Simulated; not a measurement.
An input meant for [BCl4]- (BCl₄⁻) (charge -1, singlet).

```yaml
crystal:
  periodic: [false, false, false]
  atoms:
    - {symbol: B, position_ang: [-0.038627, -0.004973, 0.024794]}
    - {symbol: Cl, position_ang: [-0.175596, -0.095110, 1.720934]}
    - {symbol: Cl, position_ang: [1.645719, 0.015928, -0.729509]}
    - {symbol: Cl, position_ang: [-0.966453, 1.637468, -0.646698]}
    - {symbol: Cl, position_ang: [-0.761200, -1.582941, -0.578019]}
basis:
  gaussian: {orbitals: aug-cc-pVDZ, fitting: {mean_field: def2-universal-jkfit}}
total_charge: -1
hamiltonian: {xc: {name: PBE-QIDH}}
scf: {lower_state_search: light}
relax: {f_tol: 0.0001, max_steps: 1}
```

```sh
$ dft run in.yaml --threads 4 --pin off --events-out ev --progress --plain --max-ram 3916MiB
```

It prints (some lines left out):

```
Functional definition: PBE-QIDH
587 factors; integrals over basis functions are off by at most 1.5e-1 eV
mean field evaluation 1: about -50737.9939 eV, gradient 1.9e1 eV
mean field evaluation 2: about -50737.9950 eV, gradient 1.9e1 eV
mean field evaluation 4: about -50739.1717 eV, gradient 1.6e0 eV
mean field evaluation 8: about -50739.1856 eV, gradient 2.0e-2 eV
mean field evaluation 16: about -50739.1856 eV, gradient 5.7e-6 eV
mean field -50739.18564731 eV, -1864.6306802832 hartree, gradient 5.7e-6 eV, S^2 0.000000; 0 other end points of the search recorded, 0 dependent functions left out
21 core orbitals not correlated: weight in the atoms' cores, before any rotation towards them, 1.000 or more for the frozen orbitals, at most 0.000 for the correlated occupied ones
reference -50739.18566358 eV, -1864.6306808811 hartree; 16, 16 occupied and 94, 94 virtual orbitals, 587 factors
second order -21.50906975 eV of doubles, -0.00000000 eV of singles
relax step   1: F+E_penalty+E_count = -50746.35533722 eV  Δ(F+E_penalty+E_count) = +0.000e0 eV  max|allowed force component| = 3.498e0 eV/Å  Δτ_max = 0.0000 Å  (36 SCF iters, accepted)
Error: geometry relaxation did not converge after 1 steps: max|allowed force component| = 3.50e0 eV/Å (threshold 1.0e-4). Raise `relax.max_steps` over both its present limit and 1, loosen `relax.f_tol`, or start from a geometry closer to equilibrium. Where this run's directory can be resumed (`checkpoint.write`), a resume goes on for up to `relax.max_steps` more
```

Question: What is wrong with this run?

Answer: The relaxation is allowed too few steps for its threshold. The SCF steps converged, but the relaxation ran out of steps.

Cost: the run behind this (5 atoms in its input) lasted 5.5 s of wall time on 4 threads of Arm Neoverse V2. The host was shared, so the time is rough. The program was a development build.
